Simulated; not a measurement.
PBE against B3LYP (VWN5) for H6NSi2 (SMILES [SiH3][N][SiH3]), multiplicity 2. Each level is taken at its own relaxed geometries (where no basis is named, def2-TZVP; DFT functionals carry a dispersion term only where D3 is named).

The structure compared is the lowest at B3LYP (VWN5) among those that both levels reach and that pass the checks made (modes over 15 cm⁻¹, clear bonding, no singlet with degenerate open orbitals and, where defined, T1 under 0.022 for singlets or 0.03 for open shells and <S²> within 0.1 of the pure value). Its geometry at B3LYP (VWN5):

```xyz
9

Si     1.6150    -0.2182     0.0702
N      0.0745     0.3628    -0.4303
Si    -1.6082     0.2534    -0.0868
H      2.1029    -1.0897    -1.0306
H      2.5204     0.9481     0.2148
H      1.6293    -0.9941     1.3380
H     -1.9737    -0.5620     1.1012
H     -2.2512    -0.3368    -1.2888
H     -2.1088     1.6367     0.1121
```
Charge 0, spin multiplicity 2.

```tsv
quantity	PBE	B3LYP (VWN5)	PBE − B3LYP (VWN5)
mean N–Si bond (Å)	1.725	1.721	+0.004
mean Si–H bond (Å)	1.501	1.485	+0.015
highest mode (cm⁻¹)	2139	2213	-74
harmonic zero-point energy (kcal/mol)	31.92	33.30	-1.38
```

The ab initio and DFT runs are unrestricted. Only some starts were tried; other isomers or loose complexes may lie lower. Modes are matched by rank, not by symmetry. 

B3LYP (VWN5) is itself an approximate functional, so these are differences between two approximations. Differences are taken before rounding.
Like structures have the same bonds, angles within 12° and torsions within 30°; open shells and d-metal species must also agree within 0.045 Å and 12 % in the top mode, and such a diatomic may not be both longer by over 0.015 Å and stiffer by over 3 % at one level, to screen out the grossest mismatches of electronic state.
Bonds are judged by distance (1.2 times the sum of covalent radii, 1.32 for bridging hydrogen, 1.5 where pieces are held stiffly; atoms across a flat four-ring of two O, N, S or halogen bridges, and doubly bridged s-block atoms, are not joined).
